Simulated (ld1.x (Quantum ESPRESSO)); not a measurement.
PBE PAW dataset for At, non-relativistic all-electron reference.

At, PAW, made with ld1.x (Quantum ESPRESSO) 7.5 (PBE, non-relativistic). Core [Xe], reference 4f14 5d10 6s1 6p6. Waves: 6s (bound): rcut 1.65, rcutus 2.30 bohr; 6s channel at -0.4 Ry: rcut 1.65, rcutus 2.30 bohr; 6p (bound): rcut 2.00, rcutus 2.40 bohr; 6p channel at 2.7 Ry: rcut 2.00, rcutus 2.40 bohr; 5d (bound): rcut 1.00, rcutus 1.25 bohr; 5d channel at -1.5 Ry: rcut 1.00, rcutus 1.25 bohr; 4f (bound): rcut 0.55, rcutus 0.65 bohr; 4f channel at -11.55 Ry: rcut 0.55, rcutus 0.65 bohr. Local part: all-electron potential smoothed inside 2.25 bohr (lloc = -2). Core correction: a·sin(br)/r model core inside 0.65 bohr. Augmentation charge: BG, radius 0.60 bohr.

(1) Does the generator finish with these settings?

Answers

(1) No. ld1.x (Quantum ESPRESSO) 7.5 stopped with "compute_chi: phi_in too large before r_c": the pseudo-wave handed to the routine for χ is out of range inside the radius.

Time and hardware: the run behind this lasted 0.07 s of wall time on one thread (processor not recorded).
